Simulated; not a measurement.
C2H8OSSi, SMILES `[SiH3]OCCS`. Total charge 0; spin multiplicity 1. The geometry is a stationary point of PBE0-D4/def2-TZVP. It is one conformer, not always the lowest.

```xyz
13

Si    0.197    2.334    0.309
O     0.660    0.765    0.134
C    -0.253   -0.269   -0.164
C     0.507   -1.573   -0.257
S    -0.556   -2.967   -0.690
H    -0.432    2.841   -0.942
H    -0.794    2.469    1.413
H     1.424    3.101    0.619
H    -0.769   -0.076   -1.113
H    -1.019   -0.341    0.620
H     1.043   -1.773    0.672
H     1.248   -1.511   -1.057
H    -1.255   -3.000    0.456
```

**Question.** What is the dipole moment at r2SCAN/def2-TZVPP? (Estimate.)

**Answer.** The calculation gave: 1.00 D, with components (-0.35, 0.58, 0.73) D in this frame, pointing from negative to positive charge.

**Question.** And with PBE, B3LYP, ωB97M-V? (Best estimate.)

**Answer.** Computed: PBE 0.93 D, B3LYP 0.98 D, ωB97M-V 0.96 D.

**Question.** Give the Mulliken charges with r2SCAN, ωB97M-V, PBE in def2-TZVPP. (Estimate.)

**Answer.** The calculation gave: 
```tsv
atom	r2SCAN	ωB97M-V	PBE
Si1	0.43	0.30	0.34
O2	-0.39	-0.37	-0.31
C3	0.09	-0.04	-0.02
C4	-0.01	-0.19	-0.10
S5	-0.19	-0.16	-0.20
H6	-0.08	-0.04	-0.07
H7	-0.08	-0.04	-0.07
H8	-0.07	-0.02	-0.05
H9	0.06	0.12	0.09
H10	0.04	0.10	0.07
H11	0.06	0.13	0.10
H12	0.06	0.12	0.10
H13	0.09	0.10	0.10
```

B3LYP here is the variant with VWN-RPA as its local correlation; programs differ in this.

Wall times of runs on this molecule (13 atoms): PBE0-D4/def2-TZVPP single point, 4.9 s; B97M-V/def2-TZVPP single point, 15 s; wB97M-V/def2-TZVPP single point, 19 s; PBE0-D4/def2-TZVP relaxation, 37 s; PBE0-D4/def2-TZVP vibrational analysis, 4.7 min. They ran on 4 threads (processor not recorded). The program was a development build.
